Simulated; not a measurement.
Consider the ligand exchange at a B–Cl bond: `ClB(Cl)Cl` + `CCO` → `CCOB(Cl)Cl` + HCl.

Calculated with an electronic-structure code (gas phase, PBE0-D4/def2-TZVP geometries, no zero-point term in ΔE). CCSD(T)/CBS is the MP2 limit (def2-TZVPP, def2-QZVPP) plus CCSD(T) − MP2 in def2-TZVPP, frozen cores. This one scheme is used for every species. DFT in def2-TZVPP. HSE06 is defined as in plane-wave codes. One conformer a species, not always the lowest.

CCSD(T)/CBS gives -15.9 kcal/mol.

Q: Another level gave -15.4 kcal/mol. Which?
A. revPBE/def2-TZVPP
B. HSE06/def2-TZVPP
C. r2SCAN0-D4/def2-TZVPP
D. CCSD/def2-TZVPP

A: C. r2SCAN0-D4 -15.4, CCSD/def2-TZVPP -16.5, revPBE -11.5, HSE06 -13.5 kcal/mol.

Largest T1 diagnostic among the species: 0.011.

Leaving LDA and LC-ωPBE aside and taking each functional with its dispersion term where it has one, the values, not all of them listed here, spread over 3.9 kcal/mol, from CAM-B3LYP-D4 to revPBE-D4. LDA lies −3.0 kcal/mol from PBE without D4. At CCSD(T), def2-SVP lies −1.1 kcal/mol from the extrapolated value and def2-TZVPP −0.4 kcal/mol. From BLYP to BHLYP (50 % exact exchange), in def2-TZVPP and without D4, ΔE moves by −2.2 kcal/mol.

CCSD(T)/CBS has its own doubt, a few kJ/mol and more with outer-core shells, so smaller differences from it don't rank the levels.

Wall-clock times of runs on species here (2 to 11 atoms): CCSD(T)/def2-SVP single point (4 runs), 0.1 to 24 s each on 2 to 4 threads; MP2/def2-QZVPP single point (2 runs), 15 to 66 s each on 2 threads, plus one NVIDIA H100 GPU for one of the runs. The processor was Arm Neoverse V1 (where recorded). Some hosts and some GPUs were shared, so the times are rough. The program was a development build.
